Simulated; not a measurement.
Relaxation of GeF3(OH) (start shape: square planar, trans F/F, F/O). Method: B3LYP (VWN5)/def2-TZVP, restricted as run.

Input:
```yaml
crystal:
  periodic: [false, false, false]
  atoms:
    - { symbol: Ge, position_ang: [-0.4103, 0.0, -0.1465] }
    - { symbol: O, position_ang: [1.5467, 0.0, -0.1465] }
    - { symbol: H, position_ang: [1.9567, 0.0, 0.7326] }
    - { symbol: F, position_ang: [-0.4103, 1.8623, -0.1465] }
    - { symbol: F, position_ang: [-2.2726, 0.0, -0.1465] }
    - { symbol: F, position_ang: [-0.4103, -1.8623, -0.1465] }
basis:
  gaussian: { orbitals: def2-TZVP }
hamiltonian:
  xc: b3lyp5
magnetization:
  spin_polarized: false
relax:
  f_tol: 0.004
  max_steps: 150
  escape_saddle: false
```

Output:

```
[...]
reference -66732.75322008 eV, -2452.3834477532 hartree; 34, 34 occupied and 144, 144 virtual orbitals, 1052 factors
relax step   4: F+E_penalty+E_count = -66732.75304520 eV  Δ(F+E_penalty+E_count) = -2.442e-1 eV  max|allowed force component| = 4.932e-1 eV/Å  Δτ_max = 0.1931 Å  (41 SCF iters, accepted)
these checks for a lower state are left out or cut short: starts, cluster_reference, orbital_swaps, neighbouring_geometries, increment
integrals: 0.09 GiB planned
1052 factors; their error is unknown
mean field: 0.84 GiB planned
mean field -66733.08479617 eV, -2452.3956329498 hartree, gradient 1.0e-5 eV, S^2 0.000000; 0 other end points of the search recorded, 0 dependent functions left out
the calculation of the forces begins
reference -66733.08497161 eV, -2452.3956393970 hartree; 34, 34 occupied and 144, 144 virtual orbitals, 1052 factors
relax step   5: F+E_penalty+E_count = -66733.08479617 eV  Δ(F+E_penalty+E_count) = -3.318e-1 eV  max|allowed force component| = 7.313e-1 eV/Å  Δτ_max = 0.1751 Å  (40 SCF iters, accepted)
these checks for a lower state are left out or cut short: starts, cluster_reference, orbital_swaps, neighbouring_geometries, increment
integrals: 0.09 GiB planned
1052 factors; their error is unknown
mean field: 0.84 GiB planned
mean field evaluation 64: about -66733.5438 eV, gradient 9.3e-6 eV
mean field -66733.54380931 eV, -2452.4125013716 hartree, gradient 9.3e-6 eV, S^2 0.000000; 0 other end points of the search recorded, 0 dependent functions left out
the calculation of the forces begins
reference -66733.54398899 eV, -2452.4125079748 hartree; 34, 34 occupied and 144, 144 virtual orbitals, 1052 factors
relax step   6: F+E_penalty+E_count = -66733.54380931 eV  Δ(F+E_penalty+E_count) = -4.590e-1 eV  max|allowed force component| = 7.847e-1 eV/Å  Δτ_max = 0.1999 Å  (39 SCF iters, accepted)
these checks for a lower state are left out or cut short: starts, cluster_reference, orbital_swaps, neighbouring_geometries, increment
integrals: 0.09 GiB planned
1052 factors; their error is unknown
mean field: 0.84 GiB planned
mean field -66733.99182648 eV, -2452.4289656987 hartree, gradient 9.5e-6 eV, S^2 0.000000; 0 other end points of the search recorded, 0 dependent functions left out
the calculation of the forces begins
reference -66733.99200678 eV, -2452.4289723249 hartree; 34, 34 occupied and 144, 144 virtual orbitals, 1052 factors
relax step   7: F+E_penalty+E_count = -66733.99182648 eV  Δ(F+E_penalty+E_count) = -4.480e-1 eV  max|allowed force component| = 6.624e-1 eV/Å  Δτ_max = 0.1950 Å  (38 SCF iters, accepted)
these checks for a lower state are left out or cut short: starts, cluster_reference, orbital_swaps, neighbouring_geometries, increment
integrals: 0.09 GiB planned
1052 factors; their error is unknown
mean field: 0.84 GiB planned
mean field -66734.39423219 eV, -2452.4437538360 hartree, gradient 9.8e-6 eV, S^2 0.000000; 0 other end points of the search recorded, 0 dependent functions left out
the calculation of the forces begins
reference -66734.39440937 eV, -2452.4437603470 hartree; 34, 34 occupied and 144, 144 virtual orbitals, 1052 factors
relax step   8: F+E_penalty+E_count = -66734.39423219 eV  Δ(F+E_penalty+E_count) = -4.024e-1 eV  max|allowed force component| = 5.280e-1 eV/Å  Δτ_max = 0.1955 Å  (38 SCF iters, accepted)
these checks for a lower state are left out or cut short: starts, cluster_reference, orbital_swaps, neighbouring_geometries, increment
integrals: 0.09 GiB planned
1052 factors; their error is unknown
mean field: 0.84 GiB planned
mean field -66734.62286245 eV, -2452.4521558431 hartree, gradient 9.4e-6 eV, S^2 0.000000; 0 other end points of the search recorded, 0 dependent functions left out
the calculation of the forces begins
reference -66734.62303747 eV, -2452.4521622749 hartree; 34, 34 occupied and 144, 144 virtual orbitals, 1052 factors
relax step   9: F+E_penalty+E_count = -66734.62286245 eV  Δ(F+E_penalty+E_count) = -2.286e-1 eV  max|allowed force component| = 3.123e-1 eV/Å  Δτ_max = 0.1989 Å  (38 SCF iters, accepted)
these checks for a lower state are left out or cut short: starts, cluster_reference, orbital_swaps, neighbouring_geometries, increment
integrals: 0.09 GiB planned
1052 factors; their error is unknown
mean field: 0.84 GiB planned
mean field evaluation 96: about -66734.6969 eV, gradient 2.8e-3 eV
mean field -66734.69690291 eV, -2452.4548767798 hartree, gradient 1.5e-5 eV, S^2 0.000000; 0 other end points of the search recorded, 0 dependent functions left out
the calculation of the forces begins
reference -66734.69707781 eV, -2452.4548832071 hartree; 34, 34 occupied and 144, 144 virtual orbitals, 1052 factors
relax step  10: F+E_penalty+E_count = -66734.69690291 eV  Δ(F+E_penalty+E_count) = -7.404e-2 eV  max|allowed force component| = 3.370e-1 eV/Å  Δτ_max = 0.1952 Å  (30 SCF iters, accepted)
these checks for a lower state are left out or cut short: starts, cluster_reference, orbital_swaps, neighbouring_geometries, increment
integrals: 0.09 GiB planned
1052 factors; their error is unknown
mean field: 0.84 GiB planned
mean field -66734.70523506 eV, -2452.4551829807 hartree, gradient 1.0e-5 eV, S^2 0.000000; 0 other end points of the search recorded, 0 dependent functions left out
the calculation of the forces begins
reference -66734.70541014 eV, -2452.4551894147 hartree; 34, 34 occupied and 144, 144 virtual orbitals, 1052 factors
relax step  11: F+E_penalty+E_count = -66734.70523506 eV  Δ(F+E_penalty+E_count) = -8.332e-3 eV  max|allowed force component| = 3.184e-1 eV/Å  Δτ_max = 0.0464 Å  (32 SCF iters, accepted)
these checks for a lower state are left out or cut short: starts, cluster_reference, orbital_swaps, neighbouring_geometries, increment
integrals: 0.09 GiB planned
1052 factors; their error is unknown
mean field: 0.84 GiB planned
mean field -66734.70692688 eV, -2452.4552451537 hartree, gradient 9.7e-6 eV, S^2 0.000000; 0 other end points of the search recorded, 0 dependent functions left out
the calculation of the forces begins
reference -66734.70710198 eV, -2452.4552515888 hartree; 34, 34 occupied and 144, 144 virtual orbitals, 1052 factors
relax step  12: F+E_penalty+E_count = -66734.70692688 eV  Δ(F+E_penalty+E_count) = -1.692e-3 eV  max|allowed force component| = 5.452e-2 eV/Å  Δτ_max = 0.0176 Å  (34 SCF iters, accepted)
these checks for a lower state are left out or cut short: starts, cluster_reference, orbital_swaps, neighbouring_geometries, increment
integrals: 0.09 GiB planned
1052 factors; their error is unknown
mean field: 0.84 GiB planned
mean field -66734.70725084 eV, -2452.4552570590 hartree, gradient 9.7e-6 eV, S^2 0.000000; 0 other end points of the search recorded, 0 dependent functions left out
the calculation of the forces begins
reference -66734.70742598 eV, -2452.4552634953 hartree; 34, 34 occupied and 144, 144 virtual orbitals, 1052 factors
relax step  13: F+E_penalty+E_count = -66734.70725084 eV  Δ(F+E_penalty+E_count) = -3.240e-4 eV  max|allowed force component| = 2.697e-2 eV/Å  Δτ_max = 0.0060 Å  (33 SCF iters, accepted)
these checks for a lower state are left out or cut short: starts, cluster_reference, orbital_swaps, neighbouring_geometries, increment
integrals: 0.09 GiB planned
1052 factors; their error is unknown
mean field: 0.84 GiB planned
mean field evaluation 128: about -66734.7073 eV, gradient 1.2e-5 eV
mean field -66734.70726091 eV, -2452.4552574291 hartree, gradient 1.2e-5 eV, S^2 0.000000; 0 other end points of the search recorded, 0 dependent functions left out
the calculation of the forces begins
reference -66734.70743604 eV, -2452.4552638652 hartree; 34, 34 occupied and 144, 144 virtual orbitals, 1052 factors
relax step  14: F+E_penalty+E_count = -66734.70726091 eV  Δ(F+E_penalty+E_count) = -1.007e-5 eV  max|allowed force component| = 3.304e-4 eV/Å  Δτ_max = 0.0007 Å  (24 SCF iters, accepted)
integrals: 0.09 GiB planned
1052 factors; their error is unknown
mean field: 0.84 GiB planned
mean field -66734.70726091 eV, -2452.4552574291 hartree, gradient 1.2e-5 eV, S^2 0.000000; 1 other end points of the search recorded, 0 dependent functions left out
the calculation of the forces begins
reference -66734.70743604 eV, -2452.4552638652 hartree; 34, 34 occupied and 144, 144 virtual orbitals, 1052 factors
Total energy: -66734.70743604 eV, -2452.4552638652 hartree
Atom 0 at    -0.269183     0.000000    -0.244223 Å, force    -0.000021     0.000000    -0.000122 eV/Å
Atom 1 at     1.375326     0.000000     0.323706 Å, force     0.000021    -0.000000     0.000330 eV/Å
Atom 2 at     1.445634     0.000000     1.286173 Å, force    -0.000013     0.000000    -0.000224 eV/Å
Atom 3 at    -0.586881     1.369534    -1.215941 Å, force    -0.000038    -0.000083     0.000026 eV/Å
Atom 4 at    -1.378115    -0.000000     1.066326 Å, force     0.000089    -0.000000    -0.000037 eV/Å
Atom 5 at    -0.586881    -1.369534    -1.215941 Å, force    -0.000038     0.000083     0.000026 eV/Å
Dipole moment:     0.246809     0.000000     0.400176 e Å
```

Vibrations at the relaxed geometry, end of the output:

```
the calculation of the forces begins
reference -66734.70740445 eV, -2452.4552627044 hartree; 34, 34 occupied and 144, 144 virtual orbitals, 1052 factors
WARN: phonons: modes at or below zero, which the zero-point energy, F, S and C_V leave out: 1, the lowest at -78.91 cm⁻¹ …
Total energy: -66734.70743591 eV, -2452.4552638604 hartree
Atom 0 at    -0.269183     0.000000    -0.244223 Å, force     0.000246     0.000000    -0.000228 eV/Å
Atom 1 at     1.375326     0.000000     0.323706 Å, force    -0.000070    -0.000000     0.000337 eV/Å
Atom 2 at     1.445634     0.000000     1.286173 Å, force     0.000049    -0.000000    -0.000186 eV/Å
Atom 3 at    -0.586881     1.369534    -1.215941 Å, force    -0.000107    -0.000214     0.000050 eV/Å
Atom 4 at    -1.378115     0.000000     1.066326 Å, force    -0.000010     0.000000    -0.000023 eV/Å
Atom 5 at    -0.586881    -1.369534    -1.215941 Å, force    -0.000107     0.000214     0.000050 eV/Å
Dipole moment:     0.246809    -0.000000     0.400175 e Å
Vibrations: -78.91 197.41 211.59 256.19 262.16 269.77 701.55 753.69 761.47 780.40 933.52 3816.26 cm⁻¹, zero-point energy 0.554456 eV
```

Outcome: the intended bonds are there, in a shape that is tetrahedral; first-order saddle, 79i cm⁻¹. The symmetry of the start probably held the run here. Following the imaginary mode down leads 0.10 kcal/mol lower, to a minimum (same bonds, tetrahedral; Cs). Bonds are judged by distance (1.2 times the sum of covalent radii, 1.32 for bridging hydrogen, 1.5 where pieces are held stiffly; atoms across a flat four-ring of two O, N, S or halogen bridges, and doubly bridged s-block atoms, are not joined).
